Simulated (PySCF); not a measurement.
CF, SMILES [C]F (connectivity only; charge and spin as stated), charge +1, multiplicity 1. Heavy atoms are numbered as in [C:1][F:2].

Geometry optimised at PBE0-D3(BJ)/def2-TZVPD.

All values below come from HF/def2-TZVPD run with PySCF.

Mulliken values depend strongly on the basis, most of all with diffuse functions as here. ESP charges are fitted to the potential on shells at 1.4 to 2.0 van der Waals radii. Atomic charges (e), one atom of each kind:

```csv
atom,Mulliken,ESP fit,meta-Löwdin,IAO
C1,0.86,0.66,0.90,0.96
F2,0.14,0.34,0.10,0.04
```
